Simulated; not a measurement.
Reactions of CH$_{5}$NOSSi, SMILES `N[SiH](O)C=S`.

Computed with an electronic-structure code on PBE0-D4/def2-TZVP structures; ΔE is electronic, products minus reactants. CBS: MP2 limit from def2 TZ/QZ plus the TZ coupled-cluster correction, frozen cores. This one scheme is used for every species. Functionals use def2-TZVPP. For Ge outer-core shells are correlated without core-valence functions, which leaves a few kJ/mol of doubt a bond. Scalar relativity is left out up to krypton. Each species was taken in one conformer, which may not be the lowest.

```json
{"reaction": "`N[SiH](O)C=S` + `[NH2][GeH2][OH]` → `[NH2][GeH2][SiH](N)O` + `OC=S`", "CCSD(T)/CBS(def2) (kJ/mol)": "61"}
{"reaction": "`N[SiH](O)C=S` → `O[SiH]1NCS1`", "CCSD(T)/CBS(def2) (kJ/mol)": "-72"}
{"reaction": "`N[SiH](O)C=S` + `N[SiH2]NCO` → `N[SiH2]N[SiH](N)O` + `OCC=S`", "CCSD(T)/CBS(def2) (kJ/mol)": "?"}
{"reaction": "`N[SiH](O)C=S` + CH₃OH → `CO[SiH](N)O` + `C=S`", "CCSD(T)/CBS(def2) (kJ/mol)": "-110"}
{"reaction": "`N[SiH](O)C=S` → `C=S` + `N[Si]O`", "CCSD(T)/CBS(def2) (kJ/mol)": "?"}
{"reaction": "`N[SiH](O)C=S` + `N[SiH](O)Cl` → `N[Si@H](Cl)O[Si@@H](N)O` + `C=S`", "CCSD(T)/CBS(def2) (kJ/mol)": "?"}
{"reaction": "`N[SiH](O)C=S` + HCl → `N[SiH](O)Cl` + `C=S`", "CCSD(T)/CBS(def2) (kJ/mol)": "-107"}
{"reaction": "`N[SiH](O)C=S` + `O[SiH2]S` → `N[SiH](O)S` + `O[SiH2]C=S`", "CCSD(T)/CBS(def2) (kJ/mol)": "-3"}
{"reaction": "`N[SiH](O)C=S` + `OCN[SiH3]` → `O[SiH2]C=S` + `NC(O)N[SiH3]`", "CCSD(T)/CBS(def2) (kJ/mol)": "99"}
{"reaction": "`N[SiH](O)C=S` + NH₃ → `N[SiH](N)O` + `C=S`", "CCSD(T)/CBS(def2) (kJ/mol)": "-64"}
```

Problem. Fill in the missing values. (Estimate.)

Solution. The calculation gave: `N[SiH](O)C=S` + `N[SiH2]NCO` → `N[SiH2]N[SiH](N)O` + `OCC=S`: -126.7 kJ/mol; `N[SiH](O)C=S` → `C=S` + `N[Si]O`: +140.5 kJ/mol; `N[SiH](O)C=S` + `N[SiH](O)Cl` → `N[Si@H](Cl)O[Si@@H](N)O` + `C=S`: -129.6 kJ/mol.

Largest T1 diagnostic: 0.018, for `OC=S`.

Wall times of runs on species here (2 to 15 atoms): PBE0-D4/def2-TZVPP single point (22 runs), 0.2 to 5 s each on 2 to 4 threads, plus one NVIDIA H100 GPU for 3 of the runs; PBE0-D4/def2-TZVP vibrational analysis (17 runs), 1.5 s to 3.2 min each on 2 to 4 threads. They ran on various AMD EPYC, Arm Neoverse and Intel Xeon processors (where recorded). Some hosts and some GPUs were shared, so the times are rough. The program was a development build.
